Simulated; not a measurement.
Program: an electronic-structure code.

input.yaml

```yaml
crystal:
  lattice:
    - [7.53, 0.0, 0.0]
    - [-3.765, 6.521171, 0.0]
    - [0.0, 0.0, 13.0]
  atoms:
    - { symbol: B, position: [0.01879746, 0.00976147, 0.06553434] }
    - { symbol: "N", position: [0.24100352, 0.12088116, 0.06551496] }
    - { symbol: B, position: [0.01852825, 0.3430097, 0.06493306] }
    - { symbol: "N", position: [0.24091621, 0.45419601, 0.06501191] }
    - { symbol: B, position: [0.01879823, 0.67652518, 0.06551561] }
    - { symbol: "N", position: [0.24101322, 0.78759716, 0.06550477] }
    - { symbol: B, position: [0.35215013, 0.00981789, 0.06557971] }
    - { symbol: "N", position: [0.57434228, 0.12090549, 0.06543664] }
    - { symbol: B, position: [0.35228903, 0.34303872, 0.06534565] }
    - { symbol: "N", position: [0.57435217, 0.45423835, 0.06515393] }
    - { symbol: B, position: [0.35227741, 0.67672843, 0.06536346] }
    - { symbol: "N", position: [0.57434413, 0.78757783, 0.06521852] }
    - { symbol: B, position: [0.68534934, 0.00973491, 0.06544057] }
    - { symbol: "N", position: [0.90768169, 0.12094806, 0.06538751] }
    - { symbol: B, position: [0.68535799, 0.34309584, 0.06540285] }
    - { symbol: "N", position: [0.90768887, 0.45422479, 0.06535388] }
    - { symbol: B, position: [0.68539897, 0.67643538, 0.06542754] }
    - { symbol: "N", position: [0.90769191, 0.78758871, 0.06554125] }
    - { symbol: "N", position: [0.28664214, 0.47468796, 0.29104839], spin: 0.25 }
    - { symbol: O, position: [0.12519436, 0.38769107, 0.32613206], spin: 0.18 }
magnetization:
  spin_polarized: true
basis:
  ecutwfc: 500.0
kpoints:
  mp_grid: { grid: [2, 2, 1] }
hamiltonian:
  xc: r2scan
scf:
  occupations: { method: gaussian, width: 0.02 }
  lower_state_search: "off"
neb:
  images: 7
  f_tol: 0.05
  initial_path: idpp
  max_iterations: 9
  final_atoms:
    - { symbol: B, position: [0.00101027, 0.00204061, 0.07038361] }
    - { symbol: "N", position: [0.22353106, 0.11334136, 0.06962772] }
    - { symbol: B, position: [-0.0120294, 0.33131934, 0.0744512] }
    - { symbol: "N", position: [0.22410948, 0.44819328, 0.09276205] }
    - { symbol: B, position: [-0.0002443, 0.66724099, 0.06906173] }
    - { symbol: "N", position: [0.22323003, 0.78016457, 0.06247093] }
    - { symbol: B, position: [0.33651064, 0.00279461, 0.06452653] }
    - { symbol: "N", position: [0.55452515, 0.10906189, 0.064259] }
    - { symbol: B, position: [0.34334149, 0.33132365, 0.07433401] }
    - { symbol: "N", position: [0.5563758, 0.44892062, 0.07316248] }
    - { symbol: B, position: [0.3407806, 0.68158147, 0.06800324] }
    - { symbol: "N", position: [0.55691894, 0.78016644, 0.06245592] }
    - { symbol: B, position: [0.66626163, 0.0027861, 0.06456662] }
    - { symbol: "N", position: [0.88978734, 0.11333725, 0.06971736] }
    - { symbol: B, position: [0.66480621, 0.32969471, 0.10527214] }
    - { symbol: "N", position: [0.89254236, 0.4489253, 0.07329017] }
    - { symbol: B, position: [0.66746678, 0.66723636, 0.06901686] }
    - { symbol: "N", position: [0.89020531, 0.78042235, 0.07013274] }
    - { symbol: "N", position: [0.22849605, 0.45630719, 0.20175248] }
    - { symbol: O, position: [0.64126363, 0.28292004, 0.21306097] }
  order_check: false
```

Run as:

```bash
$ dft run input.yaml --threads 4 --pin off --max-ram 10240MiB --backend cpu --events-out ev --progress --plain --runs-dir out
```

Question: What happens?

Answer: The run ended unconverged.

```
[...]
Error: did not converge after 100 iterations: dr2 = 1.55e-3 (threshold 1.00e-7), under the density mixer `broyden`, which `scf.mixing.algorithm: auto` chose by the deck's other keys (type `scf.mixing.algorithm: broyden` to keep it); raise `scf.max_iter`, which need not help a stalled SCF, or adjust the mixing (`scf.mixing`) or, under a smearing, its width (`scf.occupations.width`, in either direction: another width is another result); dr2 rose on two iterations running: first take a smaller …
```

Time and hardware: 3 timed runs behind this (inputs of 20 atoms; 1 unconverged or failed) lasted 8.3 to 15 min of wall time each, on 4 threads of Intel Xeon Platinum 8488C (Sapphire Rapids). The hosts were shared with other jobs. The program was a development build.
